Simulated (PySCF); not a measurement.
From one molecule to another.

First species: HfCpMe3, C₈H₁₄Hf (singlet state).
SMILES: `[CH3][Hf+]1234([CH3])([CH3])<-[cH]5[cH]->1[cH]->2[cH-]->3[cH]->45`

Second species: C4H3F.
Structure used (PBE0-D3(BJ)/def2-SVP), in Å, numbered top down from 1:
```
atom  x, y, z in Å
C1     1.4139   -0.2499    0.3945
C2     0.1514   -0.0336    0.0334
C3    -1.1256    0.6911    0.1730
C4    -1.0215   -0.2557   -0.7315
F5    -1.6051   -0.9274   -1.6760
H6     2.0083   -1.0175   -0.1029
H7     1.8752    0.3349    1.1916
H8    -1.6873    1.4620    0.6938
```

Levels: PBE0/def2-SVPD for HOMO energy, LUMO energy, HOMO–LUMO gap and static isotropic polarisability; TDDFT PBE0/def2-SVPD for lowest singlet excitation; TDA PBE0/def2-SVPD for lowest triplet excitation (Tamm–Dancoff). Geometries: PBE0-D3(BJ)/def2-SVP. All species are isolated and taken at one optimised geometry (atoms past krypton carry core potentials, spin–orbit coupling is left out). Electronic properties by PySCF.

Q: Which has the higher static isotropic polarisability?

A: The first: 131.5 au against 47.5 au, a difference of 84.0 au.

Q: Which has the higher LUMO energy?

A: The second: -0.39 eV against -0.66 eV, a difference of 0.27 eV.

Q: Which of the two has the higher HOMO energy, and by how much?

A: The second: -6.27 eV against -7.05 eV, a difference of 0.78 eV.

Q: Which has the higher T1 energy?

A: The first: 4.49 eV against 3.51 eV, a difference of 0.98 eV.

Q: Which of the two has the higher HOMO–LUMO gap, and by how much?

A: The first: 6.39 eV against 5.88 eV, a difference of 0.51 eV.

On the first: In wavenumbers S1 is 38400 cm⁻¹ (1 eV = 8065.54 cm⁻¹). No computed singlet falls in the visible range (750 to 380 nm, 1.65 to 3.26 eV); S1 lies 1.51 eV above its blue end. Atoms past krypton carry effective core potentials; spin–orbit coupling is left out.

On the second: No computed singlet falls in the visible range (750 to 380 nm, 1.65 to 3.26 eV); S1 lies 1.54 eV above its blue end. The vertical singlet–triplet gap S1 − T1 is 1.29 eV (TDDFT singlet less Tamm–Dancoff triplet; S1: HOMO→LUMO, weight 0.97; T1: HOMO→LUMO, weight 0.93).

Of two timed runs behind this (TDDFT PBE0/def2-SVPD; inputs of 8 to 23 atoms), the shorter took 22 s of wall time and the longer 2.1 min, on one thread of Arm Neoverse V1 or Intel Xeon Platinum 8259CL. The hosts were shared with other jobs, which can slow a run.
